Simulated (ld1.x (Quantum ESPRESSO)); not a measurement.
Pseudopotential generation for Cs: ultrasoft, PBE, scalar-relativistic.

| Item | Value |
| --- | --- |
| Element | Cs |
| Generator | ld1.x (Quantum ESPRESSO) 7.5 |
| Type | ultrasoft |
| Functional | PBE |
| Relativity | scalar-relativistic |
| Frozen core | [Kr] 4d10 |
| Valence charge | 9 |
| Reference configuration | 5s2 5p6 5d0 6s1 6p0 |
| Partial waves | 5s (bound): rcut 2.40, rcutus 3.05 bohr; 6s (bound): rcut 2.40, rcutus 3.05 bohr; 5p (bound): rcut 2.75, rcutus 3.20 bohr; 6p (bound, empty): rcut 2.75, rcutus 3.20 bohr; 5d (bound, empty): rcut 0.80, rcutus 1.05 bohr; 5d channel at 2.3 Ry: rcut 0.80, rcutus 1.05 bohr |
| Local potential | all-electron potential smoothed inside 2.95 bohr (lloc = -1) |
| Core correction | Bessel-smoothed model core inside 0.90 bohr |
| Augmentation charge | PSQ, inside the norm-conserving radii |

Problem. Does the potential have ghost states?

Solution. Ghost state, extra bound levels that the all-electron valence spectrum of the same l lacks: d at -29.8 eV (p not tested). A true bound ghost makes a file unfit for plane-wave use.

Problem. Is the overlap operator S = 1 + Σ q|β⟩⟨β| positive definite (Bessel basis up to 400 Ry)?

Solution. No: its lowest eigenvalue is -0.537, in the p channel, so the generalised eigenproblem breaks down once the basis is large enough.

Its largest configuration-test error is -58 meV (5s1 5p6 5d0 6s1 6p0). Test run stopped at test 5 of 7 (negative rho).

Its overlap operator is not positive definite in a basis up to 400 Ry (lowest eigenvalue p -0.54), so the file is unfit for use: the generalised eigenproblem breaks down once the basis is large enough, and its test numbers describe a broken file.

Run time: the run behind this needed 1.8 s of wall time on one thread (processor not recorded).
